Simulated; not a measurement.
Pa43+, 48 electrons, occupied as [Kr] 4d10 4f2. Method: Dirac Kohn-Sham, exchange-only PBE, spin-unpolarised, spherical densities, finite nucleus; open shells fill j = l - 1/2 first; Fermi nuclear charge, rms radius 5.6995 fm; computed with a radial shooting solver on a logarithmic mesh with Libxc functionals.

Spin-orbit splittings of the eigenvalues, e(l+1/2) - e(l-1/2), with zeta = 2 splitting/(2l+1) and mean radii in bohr:

2p: occ. 6; splitting (eV) 3625; zeta (eV) 2417; <r> j=l-1/2 0.04660; <r> j=l+1/2 0.05669
3p: occ. 6; splitting (eV) 843.5; zeta (eV) 562.3; <r> j=l-1/2 0.1399; <r> j=l+1/2 0.1575
3d: occ. 10; splitting (eV) 172.4; zeta (eV) 68.97; <r> j=l-1/2 0.1359; <r> j=l+1/2 0.1411
4p: occ. 6; splitting (eV) 254.6; zeta (eV) 169.7; <r> j=l-1/2 0.3052; <r> j=l+1/2 0.3339
4d: occ. 10; splitting (eV) 50.74; zeta (eV) 20.29; <r> j=l-1/2 0.3233; <r> j=l+1/2 0.3312
4f: occ. 2; splitting (eV) 15.07; zeta (eV) 4.307; <r> j=l-1/2 0.3036; <r> j=l+1/2 0.3070

Run time: the run behind this took 0.12 s of wall time on one thread (processor not recorded).
